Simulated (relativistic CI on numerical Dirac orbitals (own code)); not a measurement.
**Radial parameters of Fl56+**

These numbers are calculated, not measured: Dirac-Coulomb-Breit CI, separate exchange-only KLI orbitals for each configuration, model QED, unscaled Slater integrals (own radial code, finite nucleus).

Slater integrals F^k, G^k are unscaled and averaged over j, outside the closed core [Ar] 3d10; ζ comes from projecting the Hamiltonian with its Breit term on Σ l·s of the shell.

- 4s²4p⁶4d¹⁰4f¹²: F^2(4f,4f) = 458330, F^4(4f,4f) = 300230, F^6(4f,4f) = 220050, ζ(4f) = 98359 cm⁻¹; <r>(4f) = 0.2314, <r^2>(4f) = 0.06094 (bohr units).
- 4s²4p⁶4d⁹4f¹³: ζ(4d) = 461490, F^2(4d,4f) = 403390, F^4(4d,4f) = 261460, G^1(4d,4f) = 406340, G^3(4d,4f) = 281650, G^5(4d,4f) = 207330, ζ(4f) = 97862 cm⁻¹; <r>(4d) = 0.2486, <r^2>(4d) = 0.07092, <r>(4f) = 0.2316, <r^2>(4f) = 0.06106 (bohr units).
- 4s²4p⁶4d¹⁰4f¹¹5s: F^2(4f,4f) = 460590, F^4(4f,4f) = 301800, F^6(4f,4f) = 221230, ζ(4f) = 99482, G^3(4f,5s) = 68759 cm⁻¹; <r>(4f) = 0.2305, <r^2>(4f) = 0.06041, <r>(5s) = 0.3952, <r^2>(5s) = 0.1748 (bohr units).

Averages of the first 10 configurations, taken without configuration mixing, which lowers the lowest level and can move excited configurations by several eV; other configurations of the list can lie among them:

```json
{"Configuration": "4s²4p⁶4d¹⁰4f¹²", "Parity": "even", "States": "91", "Average energy above the lowest level (eV)": "41.4"}
{"Configuration": "4s²4p⁶4d⁹4f¹³", "Parity": "odd", "States": "140", "Average energy above the lowest level (eV)": "620.1"}
{"Configuration": "4s²4p⁶4d¹⁰4f¹¹5s", "Parity": "odd", "States": "728", "Average energy above the lowest level (eV)": "536.8"}
{"Configuration": "4s²4p⁶4d⁸4f¹⁴", "Parity": "even", "States": "45", "Average energy above the lowest level (eV)": "1203.2"}
{"Configuration": "4s²4p⁶4d¹⁰4f¹⁰5s²", "Parity": "even", "States": "1001", "Average energy above the lowest level (eV)": "1050.1"}
{"Configuration": "4s²4p⁵4d¹⁰4f¹³", "Parity": "even", "States": "84", "Average energy above the lowest level (eV)": "1388.5"}
{"Configuration": "4s²4p⁶4d¹⁰4f¹¹5p", "Parity": "even", "States": "2184", "Average energy above the lowest level (eV)": "878.5"}
{"Configuration": "4s²4p⁶4d¹⁰4f¹⁰5s5p", "Parity": "odd", "States": "12012", "Average energy above the lowest level (eV)": "1387.2"}
{"Configuration": "4s²4p⁶4d⁹4f¹²5s", "Parity": "even", "States": "1820", "Average energy above the lowest level (eV)": "1110.9"}
{"Configuration": "4s²4p⁴4d¹⁰4f¹⁴", "Parity": "even", "States": "15", "Average energy above the lowest level (eV)": "2737.2"}
```

Cost: the calculation behind this needed 3 s on one thread (processor not recorded).
